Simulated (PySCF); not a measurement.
## Relativistic terms along the 6-electron series

Hartree-Fock calculated with PySCF 2.14 for the closed shells 1s1/2, 2s1/2, 2p1/2, each ion in its own even-tempered s, p basis with a Gaussian nucleus. DC is four-component Dirac-Coulomb; Gaunt and Breit enter at first order (for levels, after relaxing the spinors in their mean field); X2C-1e keeps the bare 1/r₁₂; QED is absent.

```csv
ion,E(DC) (hartree),X2C-1e − DC (hartree),Gaunt (hartree),Breit (hartree)
Ge²⁶⁺,-1455.027,0.1555,0.7141,0.6779
Ag⁴¹⁺,-3266.351,0.4854,2.404,2.279
Cs⁴⁹⁺,-4561.985,0.7811,3.966,3.760
Sm⁵⁶⁺,-5902.295,1.133,5.832,5.530
Yb⁶⁴⁺,-7692.867,1.676,8.670,8.225
Ir⁷¹⁺,-9510.928,2.315,11.91,11.30
At⁷⁹⁺,-11915.780,3.310,16.68,15.85
Fm⁹⁴⁺,-17587.867,6.483,29.87,28.46
```

Question: Estimate the missing row, Zr³⁴⁺.

Answer: The calculation gives E(DC) (hartree) -2324.792; X2C-1e − DC (hartree) 0.3003; Gaunt (hartree) 1.443; Breit (hartree) 1.369.

Question: With what power of Z does each term grow between Z = 40 and Z = 100?

Answer: X2C-1e − DC: 3.35; Gaunt: 3.31; Breit: 3.31. One-electron relativistic terms scale as Z⁴α² at low Z and faster as Zα grows; two-electron ones (picture change, Gaunt, Breit) as Z³α².

Time and hardware: 9 timed runs behind this took 90 s to 3.6 min of wall time each (median 1.9 min), on one thread of various Arm Neoverse and Intel Xeon processors. The hosts were shared, so the times are rough.
